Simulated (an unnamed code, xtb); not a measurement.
PBE against r2SCAN for F3Si, multiplicity 2. Each level is taken at its own relaxed geometries (xtb for GFN2-xTB; the unnamed code for the rest; where no basis is named, def2-TZVP; DFT functionals carry a dispersion term only where D3 is named).

The structure compared is the lowest at r2SCAN among those that both levels reach and that pass the checks made (modes over 15 cm⁻¹, clear bonding, no singlet with degenerate open orbitals and, where defined, T1 under 0.022 for singlets or 0.03 for open shells and <S²> within 0.1 of the pure value). Its geometry at PBE:

```xyz
4

F      1.4998    -0.0039    -0.1117
Si    -0.0089     0.0053     0.4285
F     -0.7432     1.2958    -0.1744
F     -0.7477    -1.2971    -0.1423
```
Charge 0, spin multiplicity 2.

| quantity | GFN2-xTB | PBE | r2SCAN |
|---|---|---|---|
| mean F–Si bond (Å) | 1.591 | 1.602 | ? |
| highest mode (cm⁻¹) | 903 | 910 | ? |
| harmonic zero-point energy (kcal/mol) | 4.77 | 5.04 | ? |

Estimate the withheld r2SCAN values from the levels shown.


- mean F–Si bond (Å), r2SCAN: 1.584
- highest mode (cm⁻¹), r2SCAN: 957
- harmonic zero-point energy (kcal/mol), r2SCAN: 5.31

PBE − r2SCAN: mean F–Si bond (Å) +0.019; highest mode (cm⁻¹) -48; harmonic zero-point energy (kcal/mol) -0.27.

The ab initio and DFT runs are unrestricted. Only some starts were tried; other isomers or loose complexes may lie lower. Modes are matched by rank, not by symmetry. 

r2SCAN is itself an approximate functional, so these are differences between two approximations. Differences are taken before rounding.
Like structures have the same bonds, angles within 12° and torsions within 30°; open shells and d-metal species must also agree within 0.045 Å and 12 % in the top mode, and such a diatomic may not be both longer by over 0.015 Å and stiffer by over 3 % at one level, to screen out the grossest mismatches of electronic state.
GFN2-xTB: This xTB method has no spin polarisation; the multiplicity only sets the occupations.
Bonds are judged by distance (1.2 times the sum of covalent radii, 1.32 for bridging hydrogen, 1.5 where pieces are held stiffly; atoms across a flat four-ring of two O, N, S or halogen bridges, and doubly bridged s-block atoms, are not joined).
